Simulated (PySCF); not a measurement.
Screening by computed properties: pick the candidate that meets the target.

Species are written as SMILES; each is one conformer at its optimised geometry, gas phase, non-relativistic unless stated. Electronic properties by PySCF.

Dipoles, sizes and rotational constants follow the conformer. The torsions of the flexible species, by atom-mapped SMILES:
- `[CH3:1][O:2][CH2:3][CH:4]([O:5][CH3:6])[O:7][CH3:8]`: C1–O2–C3–C4 66°, O2–C3–C4–O5 163°, C3–C4–O5–C6 169°, C3–C4–O7–C8 56°
- `[CH2:1]=[CH:2][c:3]1[c:4]([F:5])[c+:6]1[O:7][CH3:8]`: C1–C2–C3–C4 0°, C4–C6–O7–C8 1°
- `[CH3:1][NH:2][SiH2:3][C@@H:4]([SiH3:5])[SiH2:6][F:7]`: C1–N2–Si3–C4 -56°, N2–Si3–C4–Si5 -176°, Si3–C4–Si6–F7 180°
- `[CH3:1][S+:2]([CH3:3])(=[O:4])[CH2:5][C:6]([F:7])([F:8])[F:9]`: C1–S2–C5–C6 59°, S2–C5–C6–F7 180°

Question: Wanted: static isotropic polarisability above 100 au (PBE0/def2-SVPD) and HOMO energy above -14 eV (PBE0/def2-SVPD), at GFN2-xTB geometries. Which candidate meets both?
A. `O(C)[c+]1c(F)c1C=C`
B. `COCC(OC)OC`
C. `CN[SiH2][C@@H]([SiH3])[SiH2]F`
D. `C[S+](C)(=O)CC(F)(F)F`

Answer: C. Computed values:
```
                      species  static isotropic polarisability  HOMO energy
        C[S+](C)(=O)CC(F)(F)F                          70.3 au    -14.50 eV
           O(C)[c+]1c(F)c1C=C                          73.6 au    -12.90 eV
                   COCC(OC)OC                          76.4 au     -7.31 eV
CN[SiH2][C@@H]([SiH3])[SiH2]F                         110.0 au     -7.03 eV
```

Question: Wanted: HOMO–LUMO gap above 7.5 eV (PBE0/def2-SVPD) and lowest triplet excitation (Tamm–Dancoff) above 6.9 eV (TDA PBE0/def2-SVPD), at GFN2-xTB geometries. Which candidate meets both?
A. `O(C)[c+]1c(F)c1C=C`
B. `CN[SiH2][C@@H]([SiH3])[SiH2]F`
C. `COCC(OC)OC`
D. `C[S+](C)(=O)CC(F)(F)F`

Answer: D. Computed values:
```csv
species,HOMO–LUMO gap,lowest triplet excitation (Tamm–Dancoff)
O(C)[c+]1c(F)c1C=C,5.87 eV,3.29 eV
CN[SiH2][C@@H]([SiH3])[SiH2]F,6.95 eV,5.47 eV
COCC(OC)OC,7.97 eV,6.75 eV
C[S+](C)(=O)CC(F)(F)F,9.10 eV,6.96 eV
```

Time and hardware: 4 timed runs behind this (TDDFT PBE0/def2-SVPD; inputs of 14 to 20 atoms) took 25 s to 2.4 min of wall time each, on one thread of AMD EPYC 7B13 or Arm Neoverse V1 (where recorded). Some hosts were shared with other jobs.
